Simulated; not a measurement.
Tuning the range parameter of LC-ωPBE so that −HOMO meets the ionisation energy; basis def2-SVP. System: Cu(py)(OtBu) (C9H14CuNO). Charge 0, multiplicity 1. Geometry: PBE-D4/def2-SVP. The ionised state is a doublet.

Geometry of the singlet:

Cartesian coordinates in Å:
```
Cu -0.397 -0.363 0.457
N -1.833 0.823 0.487
C -1.831 1.951 -0.279
C -2.891 2.859 -0.283
C -4.010 2.614 0.529
C -4.017 1.452 1.319
C -2.922 0.587 1.273
H -0.937 2.112 -0.902
H -2.831 3.753 -0.922
H -4.860 3.312 0.545
H -4.866 1.208 1.975
H -2.893 -0.331 1.880
O 0.911 -1.583 0.515
C 2.099 -1.451 -0.226
C 2.880 -0.202 0.236
C 2.938 -2.718 0.038
C 1.786 -1.338 -1.733
H 3.858 -0.091 -0.279
H 2.275 0.711 0.036
H 3.059 -0.256 1.329
H 3.145 -2.810 1.124
H 3.905 -2.704 -0.507
H 2.367 -3.616 -0.274
H 1.189 -0.418 -1.922
H 1.177 -2.208 -2.055
H 2.701 -1.293 -2.362
```

The restricted singlet is unstable towards broken spin symmetry in Hartree–Fock (as tested in another run); at LC-ωPBE (ω = 0.10 bohr⁻¹)/def2-SVP, LC-ωPBE (ω = 0.15 bohr⁻¹)/def2-SVP, LC-ωPBE (ω = 0.20 bohr⁻¹)/def2-SVP, LC-ωPBE (ω = 0.30 bohr⁻¹)/def2-SVP this wasn't settled.

```
ω (1/bohr)  HOMO (eV)  LUMO (eV)  vertical IE (eV)  HOMO + IE (eV)
       0.1      -5.36      -1.40              6.76            1.40
      0.15      -5.86      -0.97              6.76            0.90
       0.2      -6.29      -0.65              6.78            0.49
       0.3      -7.03      -0.26              6.85           -0.18
```

Task: Where does the tuning condition hold?

Result: Near ω = 0.27 bohr⁻¹, by linear interpolation.

Run times: 8 timed runs behind this (inputs of 26 atoms) needed 7.5 to 22 s of wall time each (median 12 s), on one NVIDIA H100 GPU, with 2 threads of AMD EPYC 7R13. Launch command: `dft run in.yaml --threads 2 --pin off --events-out ev --progress --plain --max-ram 32768MiB --backend cuda --devices 0, --max-vram 18GiB`. The hosts and some GPUs were shared with other jobs. The program was a development build.
